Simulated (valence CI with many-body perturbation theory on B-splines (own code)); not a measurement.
Values are calculated unless marked as measured or tabulated.
Bk82+: what the settings do

Level of theory: relativistic CI+MBPT: five valence electrons over a frozen Dirac-Fock core [Ne], a basis of 6 s, 6 p, 5 d, 3 f, 1 g functions for each j, with the one-electron correlation potential Σ1 (screened to all orders), the two-electron term Σ2, the three-electron term Σ3, Breit, model QED; selected single and double excitations, second order for the rest, scaled by the run's own slope (own B-spline code, finite nucleus).

No measured spectrum was set against this ion. As an estimate, large intervals hold to a few tenths of a per cent, small ones and those within an open d or f shell to about a per cent. Among the levels kept, up to 810 cm⁻¹ of a level comes from second order outside the variational space, and about a tenth of that is noise between levels of different J, which matters for small intervals.

The reference run has the lowest level (3s^2 3p1/2^2 3p3/2) J=3/2 and an ionisation energy of 11547.6 eV. Its largest variational space holds 10000 state functions.

Levels are named by their leading jj configuration (3d3/2^4 stands for four electrons in 3d with j = 3/2), which in mixed levels can hold well under half, so a name can repeat and another be missing. Letters in brackets count levels of one name in rising energy.

Changed runs:
A. Breit term on → off; cutoff of virtual states (hartree) 18818 → 50400
B. scale of Σ1 1 → 0
C. box radius (bohr) 1.0155 → 2.92
D. scale of Σ2 1 → -1 (bad on purpose)

Excitation energies of the reference run in cm⁻¹, and shifts in cm⁻¹:

| Level | Reference | A | B | C | D |
| --- | --- | --- | --- | --- | --- |
| (3s^2 3p1/2^2 3d3/2) J=3/2 | 2635470 | +4250 | +2782 | -1.1 | +6006 |
| (3s^2 3p1/2^2 3d5/2) J=5/2 | 5079370 | +55231 | +287 | -1.4 | +8972 |
| (3s^2 3p1/2 3p3/2^2) J=3/2 | 10813700 | +122164 | -3443 | -0.9 | -6285 |
| (3s^2 3p1/2 3p3/2^2) J=5/2 | 10935300 | +134364 | -3436 | -1.0 | -5594 |
| (3s^2 3p1/2 3p3/2^2) J=1/2 | 11116200 | +117939 | -3446 | -1.0 | -4817 |
| (3s 3p1/2^2 3p3/2^2) J=5/2 | 13040200 | +45415 | -475 | -1.8 | -2856 |
| (3s^2 3p1/2 3p3/2 3d3/2) J=3/2 [a] | 13292800 | +77539 | -577 | -2.1 | -634 |
| (3s 3p1/2^2 3p3/2^2) J=1/2 | 13374900 | +47524 | -534 | -2.0 | -1001 |
| (3s^2 3p1/2 3p3/2 3d3/2) J=5/2 [a] | 13402100 | +139666 | -657 | -2.1 | -508 |
| (3s^2 3p1/2 3p3/2 3d3/2) J=1/2 [a] | 13455600 | +119786 | -648 | -2.1 | +60 |
| (3s^2 3p1/2 3p3/2 3d3/2) J=3/2 [b] | 13476000 | +118536 | -616 | -2.1 | +1075 |
| (3s^2 3p1/2 3p3/2 3d3/2) J=7/2 | 13532300 | +153726 | -666 | -2.1 | -495 |
| Ionisation energy (eV) | 11547.6 | +12.3 | -1.0 | -0.0002 | -0.6 |

Time and hardware: 4 timed runs behind this took 15 to 16 s of wall time each, on one thread of Arm Neoverse V2. The hosts were shared with other jobs.
